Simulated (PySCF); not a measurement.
Intended: C4H11N, triplet, at the geometry of the source list (a higher spin typed on purpose: for a closed-shell molecule this is an excited state), PySCF with HF/3-21G.

The PySCF input:
```python
from pyscf import gto, scf

mol = gto.M(
    atom='''
C     0.083100    1.165500   -0.870600
C    -0.084000   -0.014600    0.101200
C    -0.458900   -1.276500   -0.678300
C     1.221100   -0.242700    0.866200
N    -1.136000    0.222500    1.086700
H     0.871300    0.959300   -1.589900
H     0.342700    2.072800   -0.327200
H    -0.842200    1.343600   -1.416500
H    -0.597700   -2.103600    0.011800
H     0.322300   -1.533200   -1.388300
H    -1.387700   -1.124500   -1.223500
H     1.094300   -1.062300    1.567300
H     1.494200    0.649100    1.425900
H     2.028800   -0.483000    0.180600
H    -0.926200    1.052000    1.632600
H    -2.025200    0.375600    0.622200
''',
    basis='3-21g',
    charge=0,
    spin=4,
    verbose=4,
)

mf = scf.UHF(mol)
mf.kernel()
```

The log (banner, timings and long lists left out):

```
PySCF version 2.14.0

[INPUT] verbose = 4
[INPUT] num. atoms = 16
[INPUT] num. electrons = 42
[INPUT] charge = 0
[INPUT] spin (= nelec alpha-beta = 2S) = 4
[INPUT] symmetry False subgroup None
[INPUT] Mole.unit = angstrom
[INPUT] Symbol           X                Y                Z      unit          X                Y                Z       unit  Magmom
[...]
nuclear repulsion = 200.46851324157
number of shells = 47
number of NR pGTOs = 108
number of NR cGTOs = 67
basis = 3-21g
ecp = {}

******** <class 'pyscf.scf.uhf.UHF'> ********
method = UHF
initial guess = minao
damping factor = 0
level_shift factor = 0
DIIS = <class 'pyscf.scf.diis.CDIIS'>
diis_start_cycle = 1
diis_space = 8
diis_damp = 0
SCF conv_tol = 1e-09
SCF conv_tol_grad = None
SCF max_cycles = 50
direct_scf = True
direct_scf_tol = 1e-13
number electrons alpha = 23  beta = 19
Set gradient conv threshold to 3.16228e-05
init E= -211.849337749826

cycle= 1 E= -210.247056276145  delta_E=  1.6  |g|= 0.399  |ddm|= 7.89

cycle= 2 E= -210.359022853073  delta_E= -0.112  |g|= 0.223  |ddm|= 2.29

cycle= 3 E= -210.392565178988  delta_E= -0.0335  |g|= 0.0694  |ddm|= 0.609

cycle= 4 E= -210.406048140962  delta_E= -0.0135  |g|= 0.0347  |ddm|= 0.894

cycle= 5 E= -210.410697427892  delta_E= -0.00465  |g|= 0.0198  |ddm|= 0.647

cycle= 6 E= -210.412378295186  delta_E= -0.00168  |g|= 0.0103  |ddm|= 0.536

cycle= 7 E= -210.412938438941  delta_E= -0.00056  |g|= 0.00603  |ddm|= 0.351

cycle= 8 E= -210.41319406905  delta_E= -0.000256  |g|= 0.00417  |ddm|= 0.261

cycle= 9 E= -210.413332256329  delta_E= -0.000138  |g|= 0.00327  |ddm|= 0.186

cycle= 10 E= -210.413449556742  delta_E= -0.000117  |g|= 0.00242  |ddm|= 0.196

cycle= 11 E= -210.413556485154  delta_E= -0.000107  |g|= 0.00156  |ddm|= 0.248

cycle= 12 E= -210.413595806401  delta_E= -3.93e-05  |g|= 0.00124  |ddm|= 0.129

cycle= 13 E= -210.413624810684  delta_E= -2.9e-05  |g|= 0.000991  |ddm|= 0.124

cycle= 14 E= -210.413645015482  delta_E= -2.02e-05  |g|= 0.000887  |ddm|= 0.104

cycle= 15 E= -210.413657664831  delta_E= -1.26e-05  |g|= 0.000793  |ddm|= 0.076

cycle= 16 E= -210.413668315561  delta_E= -1.07e-05  |g|= 0.000794  |ddm|= 0.0648

cycle= 17 E= -210.413669553404  delta_E= -1.24e-06  |g|= 0.0008  |ddm|= 0.00704

cycle= 18 E= -210.413666757891  delta_E= 2.8e-06  |g|= 0.000759  |ddm|= 0.0215

cycle= 19 E= -210.413669503163  delta_E= -2.75e-06  |g|= 0.000684  |ddm|= 0.0359

cycle= 20 E= -210.413682601086  delta_E= -1.31e-05  |g|= 0.000525  |ddm|= 0.139

cycle= 21 E= -210.41368933415  delta_E= -6.73e-06  |g|= 0.00043  |ddm|= 0.0915

cycle= 22 E= -210.413695203545  delta_E= -5.87e-06  |g|= 0.000322  |ddm|= 0.108

cycle= 23 E= -210.413698469937  delta_E= -3.27e-06  |g|= 0.00019  |ddm|= 0.0774

cycle= 24 E= -210.413699291508  delta_E= -8.22e-07  |g|= 0.000125  |ddm|= 0.0559

cycle= 25 E= -210.413699568432  delta_E= -2.77e-07  |g|= 7.12e-05  |ddm|= 0.0202

cycle= 26 E= -210.413699622365  delta_E= -5.39e-08  |g|= 5.56e-05  |ddm|= 0.0122

cycle= 27 E= -210.413699641095  delta_E= -1.87e-08  |g|= 5.44e-05  |ddm|= 0.00282

cycle= 28 E= -210.413699645476  delta_E= -4.38e-09  |g|= 5.56e-05  |ddm|= 0.000463

cycle= 29 E= -210.413699648308  delta_E= -2.83e-09  |g|= 5.22e-05  |ddm|= 0.00249

cycle= 30 E= -210.413699656658  delta_E= -8.35e-09  |g|= 4.75e-05  |ddm|= 0.0043

cycle= 31 E= -210.413699663751  delta_E= -7.09e-09  |g|= 4.33e-05  |ddm|= 0.00598

cycle= 32 E= -210.413699656485  delta_E= 7.27e-09  |g|= 3.66e-05  |ddm|= 0.00519

cycle= 33 E= -210.413699650092  delta_E= 6.39e-09  |g|= 3.08e-05  |ddm|= 0.0028

cycle= 34 E= -210.413699643209  delta_E= 6.88e-09  |g|= 2.48e-05  |ddm|= 0.00166

cycle= 35 E= -210.413699642292  delta_E= 9.17e-10  |g|= 2.04e-05  |ddm|= 0.00109

Extra cycle  E= -210.413699644722  delta_E= -2.43e-09  |g|= 2.12e-05  |ddm|= 0.000495
converged SCF energy = -210.413699644722  <S^2> = 6.0237386  2S+1 = 5.0094865
```

Task: Diagnose this run.

Result: The spin was typed as 4, another state of the same parity. The run ends without an error, but with the wrong result: -210.41370 Eh against -210.88319 Eh for the correct input (294.6 kcal/mol). Signs: electrons (alpha, beta) 23, 19 in place of 22, 20; <S^2> 6.02 in place of 2.01. Mend: spin=2.
```diff
     charge=0,
-    spin=4,
+    spin=2,
 )
```
